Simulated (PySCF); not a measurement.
C7H10O.
Atom-mapped SMILES: `[CH2:1]=[CH:2]/[CH:3]=[C:4]1\[CH2:5][C@H:6]1[CH2:7][OH:8]` (hydrogens: H9, H10 on C1; H11 on C2; H12 on C3; H13, H14 on C5; H15 on C6; H16, H17 on C7; H18 on O8)

Level of theory: PySCF, PBE0-D3(BJ)/def2-SVP geometry optimisation, gas phase.

Task: What internal coordinates does the optimisation give?

Result: 
```json
{"bond": "C1=C2", "length (pm)": "134.1"}
{"bond": "C2–C3", "length (pm)": "145.3"}
{"bond": "C3=C4", "length (pm)": "133.3"}
{"bond": "C4–C5", "length (pm)": "146.1"}
{"bond": "C5–C6", "length (pm)": "152.8"}
{"bond": "C6–C7", "length (pm)": "151.1"}
{"bond": "C7–O8", "length (pm)": "140.1"}
{"bond": "C4–C6", "length (pm)": "146.0"}
{"bond": "C1–H9", "length (pm)": "109.2"}
{"bond": "C1–H10", "length (pm)": "109.5"}
{"bond": "C2–H11", "length (pm)": "109.6"}
{"bond": "C3–H12", "length (pm)": "109.6"}
{"bond": "C5–H13", "length (pm)": "109.7"}
{"bond": "C5–H14", "length (pm)": "109.6"}
{"bond": "C6–H15", "length (pm)": "110.0"}
{"bond": "C7–H16", "length (pm)": "110.9"}
{"bond": "C7–H17", "length (pm)": "110.2"}
{"bond": "O8–H18", "length (pm)": "96.3"}
```

A selection of angles:
```json
{"angle": "C1–C2–C3", "degrees": "124.2"}
{"angle": "C2–C3–C4", "degrees": "123.7"}
{"angle": "C3–C4–C5", "degrees": "148.4"}
{"angle": "C3–C4–C6", "degrees": "148.4"}
{"angle": "C5–C4–C6", "degrees": "63.1"}
{"angle": "C4–C5–C6", "degrees": "58.4"}
{"angle": "C5–C6–C7", "degrees": "119.3"}
{"angle": "C4–C6–C5", "degrees": "58.5"}
{"angle": "C4–C6–C7", "degrees": "120.7"}
{"angle": "C6–C7–O8", "degrees": "113.4"}
{"angle": "H18–O8–C7", "degrees": "108.1"}
```

Torsions: C1–C2–C3–C4 179° (antiperiplanar); C2–C3–C4–C5 1° (synperiplanar); C3–C4–C5–C6 178° (antiperiplanar); C4–C5–C6–C7 -110° (anticlinal); C5–C6–C7–O8 -74° (synclinal); C3–C4–C6–C5 -178° (antiperiplanar); H18–O8–C7–C6 -59° (synclinal).

The 7 C–C bonds span 1.333 Å (C3=C4, drawn double) to 1.528 Å (C5–C6, drawn single), a spread of 0.195 Å. The 3-membered ring C4–C5–C6 has internal angles of 58.4° to 63.1°.

Point group: C1 (no symmetry element, even within 0.4 Å). Whether it is a minimum is left open (no frequencies). One conformer, not necessarily the lowest (C1–C2–C3–C4 179°, C5–C6–C7–O8 -74°, C6–C7–O8–H -59°).

On an Arm Neoverse V1 with one thread, no GPU, shared host with 32 logical CPUs at a one-minute load of 24, this took 54 s of wall time and 0.64 GiB of memory at its peak. These figures are those of the optimisation.
